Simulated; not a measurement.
Reaction: CH3N (SMILES C=N) → CH2N (SMILES [N]=C, doublet) + H (doublet) (the H-N bond breaks)
Each species at its own B3LYP-D3(BJ)/def2-TZVP minimum.

Total energies in hartree. Radicals and triplets start from unrestricted determinants; spin-orbit coupling is neglected. Cores are frozen in correlated methods. No relativity. Where a partner has so few electrons that a lower coupled-cluster level is exact, that level stands in. The UHF reference of CH2N (C=[N], doublet) is spin-contaminated (<S^2> up to 0.18 over the pure value in the sets run).

```csv
species,HF/cc-pVTZ,CCSD(T)/cc-pVTZ,HF/cc-pVQZ,CCSD(T)/cc-pVQZ,CCSDT(Q)/cc-pVTZ
1: CH3N (SMILES N=C),-94.06771,-94.47249,-94.07484,-94.50115,-94.47366
"2: CH2N (SMILES [N]=C, doublet)",-93.46588,-93.82264,-93.47240,-93.84908,-93.82463
3: H (doublet),-0.49981,-0.49981,-0.49995,-0.49995,-0.49981
```

Question: Work out the bond dissociation energy (enthalpy at 298 K, B3LYP-D3(BJ) rigid-rotor harmonic-oscillator terms) in kcal/mol: take Hartree-Fock from cc-pVQZ, extrapolate the CCSD(T) correlation energy as X^-3 (X = 3, 4), and add CCSDT(Q) - CCSD(T) in cc-pVTZ. The further terms named in the bracket sum to -0.01233 hartree. 1 hartree = 627.51 kcal/mol.

Answer: 
Species 1: correlation (64·(-0.42631) - 27·(-0.40478))/37 = -0.44202; step -0.00117; E1 = -94.07484 + (-0.44202) + (-0.00117) = -94.51803
Species 2: correlation (64·(-0.37668) - 27·(-0.35676))/37 = -0.39122; step -0.00199; E2 = -93.47240 + (-0.39122) + (-0.00199) = -93.86561
Species 3: correlation (64·(0.00000) - 27·(0.00000))/37 = 0.00000; step +0.00000; E3 = -0.49995 + (0.00000) + (+0.00000) = -0.49995
-1·E1 +1·E2 +1·E3 -0.01233 = 0.14014 hartree = 87.9 kcal/mol. From measured enthalpies of formation at 298 K: 87.9 kcal/mol (Active Thermochemical Tables 1.112 (ions: stationary electron), as tabulated in the package chemicals). The calculations leave out spin-orbit terms. The composite differs from it by +0.0 kcal/mol; core, relativistic and spin-orbit terms are not in it.
